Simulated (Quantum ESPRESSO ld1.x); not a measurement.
Species: Np12+. Configuration: [Hg] 6p1 (the NIST ground configuration). Method: Dirac Kohn-Sham, LDA (Slater exchange, Perdew-Zunger correlation), spin-unpolarised, spherical densities, point nucleus; open shells are shared between the two j in proportion to 2j + 1; computed with ld1.x of Quantum ESPRESSO 7.5.

Radial electron density D(r) = 4 pi r^2 rho(r):

r (bohr)  D(r) (e/bohr)
0.001694          46.97
0.001956          55.24
0.00226           64.47
0.002609          74.60
0.003014          85.45
0.00348           96.76
0.004019          108.1
0.004642          119.1
0.005361          128.9
0.006191          136.9
0.00715           142.5
0.008192          145.0
0.009461          144.6
0.01093           141.3
0.01262           136.1
0.01457           130.7
0.01683           127.2
0.01944           127.9
0.02245           134.0
0.02592           145.5
0.02994           160.0
0.03458           173.2
0.03993           180.2
0.04612           177.9
0.05283           168.0
0.06102           154.5
0.07047           146.4
0.08138           149.4
0.09399           162.0
0.1085            173.9
0.1254            172.6
0.1448            153.9
0.1672            127.4
0.1931            110.0
0.223             111.1
0.2575            122.6
0.2974            126.3
0.3408            112.8
0.3935            85.95
0.4545            60.49
0.5249            46.04
0.6062            40.73
0.7001            37.04
0.8085            30.49
0.9337            21.97
1.078             14.25
1.245             8.642
1.438             4.901
1.661             2.454
1.903             1.060
2.198            0.3345
2.538           0.07593
2.931           0.01177
3.385          0.001181

D(r) has 4 maxima, at r = 0.00859, 0.0416, 0.116, 0.286 bohr, and minima at 0.0178, 0.0733, 0.206 bohr, inside which lie 2.08, 10.93, 30.22 electrons.

Timing: the calculation behind this took 1.1 s of wall time on one thread (processor not recorded).
